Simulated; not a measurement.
Reactions of GaH4OSb, SMILES `[GaH2][O][SbH2]`.

Computed with an electronic-structure code on PBE0-D4/def2-TZVP structures; ΔE is electronic, products minus reactants. CBS: MP2 limit from def2 TZ/QZ plus the TZ coupled-cluster correction, frozen cores. This one scheme is used for every species. Double bonds are as drawn, so ΔE can hold a change between cis and trans. Elements past krypton have def2 core potentials. For Ga, Sb outer-core shells are correlated without core-valence functions, which leaves a few kJ/mol of doubt a bond. Scalar relativity is left out up to krypton. Each species was taken in one conformer, which may not be the lowest.

| reaction | CCSD(T)/CBS(def2) (kcal/mol) |
| --- | --- |
| `[GaH2][O][SbH2]` + `CNC` → `C[N](C)[GaH2]` + `[OH][SbH2]` | ? |
| `[GaH2][O][SbH2]` + `C#CO` → `C#C[O][SbH2]` + `[OH][GaH2]` | ? |
| `[GaH2][O][SbH2]` + `C=N` → `C=[N][SbH2]` + `[OH][GaH2]` | ? |
| `[GaH2][O][SbH2]` + `CC(=N)O` → `C/C(O)=[N]\[SbH2]` + `[OH][GaH2]` | 5.3 |
| `[GaH2][O][SbH2]` + `N=CO` → `O/C=[N]/[GaH2]` + `[OH][SbH2]` | 10.1 |
| `[GaH2][O][SbH2]` + `OCC(F)(F)F` → `FC(F)(F)C[O][GaH2]` + `[OH][SbH2]` | 1.4 |
| `[GaH2][O][SbH2]` + `CCN` → `CC[NH][SbH2]` + `[OH][GaH2]` | 4.3 |
| `[GaH2][O][SbH2]` + NH₃ → `[NH2][SbH2]` + `[OH][GaH2]` | 7.0 |
| `[GaH2][O][SbH2]` + `N[SiH3]` → `N[SiH2][SbH2]` + `[OH][GaH2]` | -7.0 |
| `[GaH2][O][SbH2]` + H₂O → `[OH][GaH2]` + `[OH][SbH2]` | 3.2 |

Q: Fill in the missing values. (Best estimate.)

A: The calculation gave: `[GaH2][O][SbH2]` + `CNC` → `C[N](C)[GaH2]` + `[OH][SbH2]`: +4.7 kcal/mol; `[GaH2][O][SbH2]` + `C#CO` → `C#C[O][SbH2]` + `[OH][GaH2]`: -3.4 kcal/mol; `[GaH2][O][SbH2]` + `C=N` → `C=[N][SbH2]` + `[OH][GaH2]`: +5.7 kcal/mol.

Largest T1 diagnostic: 0.016, for `[GaH2][O][SbH2]`.

Wall-clock times of runs on species here (3 to 12 atoms): PBE0-D4/def2-TZVP relaxation (22 runs), 0.8 s to 2 min each; PBE0-D4/def2-TZVP vibrational analysis (21 runs), 0.8 s to 7.9 min each. They ran on 2 to 4 threads of various AMD EPYC, Arm Neoverse and Intel Xeon processors (where recorded). Some hosts were shared, so the times are rough. The program was a development build.
